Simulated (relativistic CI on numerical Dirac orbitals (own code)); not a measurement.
**Line list: Forbidden lines, Pa XV**

These numbers are calculated, not measured: Dirac-Coulomb-Breit CI, orbitals from a KLI potential per configuration, model QED, unscaled Slater integrals (own radial code, finite nucleus).

Configuration list (outside the closed core [Kr] 4d10 4f14): 5s2 5p6 5d9, 5s2 5p6 5d8 5f, 5s2 5p5 5d10, 5s2 5p6 5d8 6s, 5s2 5p6 5d8 6p, 5s2 5p6 5d8 5g, 5s 5p6 5d10, 5s2 5p5 5d9 5f, 5s2 5p6 5d7 5f 6s, 5s2 5p6 5d7 6s 6p, 5s2 5p6 5d8 6d, 5s2 5p6 5d8 7s, 5s2 5p5 5d9 5g, 5s2 5p5 5d9 6s, 5s2 5p6 5d7 6s2, 5s2 5p6 5d6 5f 6s2, 5s2 5p6 5d6 6s2 6p, 5s2 5p6 5d6 5g 6s2. Double excitations out of closed p, d and f shells are left out; levels of such configurations are missing from the list, as are those of other unlisted configurations, and high levels can miss mixing partners.

```csv
λ vac (nm),Lower,Upper,Type,A (s⁻¹),log gf
14.226,5s2 5p6 5d9 2D_3/2 [2],5s2 5p6 5d8 6s 2S_1/2 [19],E2,2.35e+06,-4.85
14.723,5s2 5p6 5d9 2D_5/2 [1],5s2 5p6 5d8 6s 2P_1/2 [15],E2,2.04e+06,-4.88
14.752,5s2 5p6 5d9 2D_5/2 [1],5s2 5p6 5d8 6s 2G_7/2 [14],E2,1.20e+05,-5.51
14.795,5s2 5p6 5d9 2D_5/2 [1],5s2 5p6 5d8 6s 2G_9/2 [13],E2,1.60e+06,-4.28
14.848,5s2 5p6 5d9 2D_5/2 [1],5s2 5p6 5d8 6s 2P_3/2 [12],E2,1.93e+06,-4.59
15.033,5s2 5p6 5d9 2D_5/2 [1],5s2 5p6 5d8 6s 4P_5/2 [11],E2,1.23e+06,-4.60
15.142,5s2 5p6 5d9 2D_3/2 [2],5s2 5p6 5d8 6s 2F_5/2 [17],E2,2.40e+06,-4.30
15.231,5s2 5p6 5d9 2D_3/2 [2],5s2 5p6 5d8 6s 4F_3/2 [16],E2,1.26e+06,-4.76
15.420,5s2 5p6 5d9 2D_5/2 [1],5s2 5p6 5d8 6s 4F_7/2 [8],E2,1.46e+06,-4.38
15.777,5s2 5p6 5d9 2D_5/2 [1],5s2 5p6 5d8 6s 4P_1/2 [7],E2,1.07e+06,-5.10
16.291,5s2 5p6 5d9 2D_3/2 [2],5s2 5p6 5d8 6s 2P_1/2 [15],E2,1.43e+06,-4.94
16.327,5s2 5p6 5d9 2D_3/2 [2],5s2 5p6 5d8 6s 2G_7/2 [14],E2,1.41e+06,-4.34
16.444,5s2 5p6 5d9 2D_3/2 [2],5s2 5p6 5d8 6s 2P_3/2 [12],E2,7.79e+05,-4.90
16.498,5s2 5p6 5d9 2D_5/2 [1],5s2 5p6 5d8 6s 2D_3/2 [6],E2,1.54e+06,-4.60
16.627,5s2 5p6 5d9 2D_5/2 [1],5s2 5p6 5d8 6s 2D_5/2 [5],E2,6.77e+05,-4.77
16.672,5s2 5p6 5d9 2D_3/2 [2],5s2 5p6 5d8 6s 4P_5/2 [11],E2,6.53e+05,-4.79
16.720,5s2 5p6 5d9 2D_3/2 [2],5s2 5p6 5d8 6s 4P_3/2 [10],E2,2.19e+05,-5.44
16.826,5s2 5p6 5d9 2D_5/2 [1],5s2 5p6 5d8 6s 2F_7/2 [4],E2,1.89e+06,-4.19
17.130,5s2 5p6 5d9 2D_3/2 [2],5s2 5p6 5d8 6s 4F_5/2 [9],E2,4.96e+05,-4.88
17.161,5s2 5p6 5d9 2D_5/2 [1],5s2 5p6 5d8 6s 4F_9/2 [3],E2,8.85e+04,-5.41
```

Terms are leading LS components. Brackets give the number of a level in order of energy, since labels repeat. The list gives strong lines, with weight on those to low levels, among the lowest 200 of 2124 levels, so that lines to higher ones, which can be the strongest, are missing. Levels whose partners in the same complex of configurations lie outside the list can be far off, and so can their lines. Rates are taken at the computed energies, electric ones in the length gauge.

At this charge energies of transitions that change n are usually good to better than 1 %, and those within a shell (Δn = 0) to a few per cent. Levels and lines within the n = 5 or 6 shells can be off by up to 10 % or somewhat more, and those that change n by about 2 %, since core polarisation is missing.

Q: From the table, what is the radiative lifetime of 5s2 5p6 5d8 6s 2P_1/2?

A: The listed rates from this level add up to about 3.47e+06 s⁻¹, 100 % of its decay; with all channels τ = 2.88e-07 s.

LS names give the leading component of a level, which can be under half, so a name can repeat, a term be missing and a line seem to break the LS rules.

Cost: the run behind this needed 3.4 s on one thread of Arm Neoverse N1. The host was shared, so the time is rough.
